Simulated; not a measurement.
Species: C. Configuration: [He] 2s2 2p2. Calculated with a radial shooting solver on a logarithmic mesh with Libxc functionals: Dirac Kohn-Sham, PBEsol, spin-unpolarised, spherical densities, point nucleus; open shells fill j = l - 1/2 first.

Unscreened Slater integrals over Kohn-Sham orbitals (cm^-1). Large and small components are both included. Empty in this configuration: 2p3/2.

\begin{tabular}{lr}
integral & value \\ \hline
F0(2p1/2,2p1/2) & 113780 \\
F0(2p1/2,2s1/2) & 119720 \\
G1(2p1/2,2s1/2) & 72976 \\
F0(2p1/2,1s1/2) & 166680 \\
G1(2p1/2,1s1/2) & 14707 \\
F0(2p1/2,2p3/2) & 113740 \\
G2(2p1/2,2p3/2) & 50366 \\
F0(2s1/2,2s1/2) & 126800 \\
F0(2s1/2,1s1/2) & 180380 \\
G0(2s1/2,1s1/2) & 12453 \\
F0(2s1/2,2p3/2) & 119670 \\
G1(2s1/2,2p3/2) & 72951 \\
F0(1s1/2,1s1/2) & 763530 \\
F0(1s1/2,2p3/2) & 166540 \\
G1(1s1/2,2p3/2) & 14682 \\
F0(2p3/2,2p3/2) & 113690 \\
F2(2p3/2,2p3/2) & 50353 \\
\end{tabular}

Time and hardware: the run behind this needed 0.06 s (wall time) on one thread of Arm Neoverse N1. The host was shared, so the time is rough.
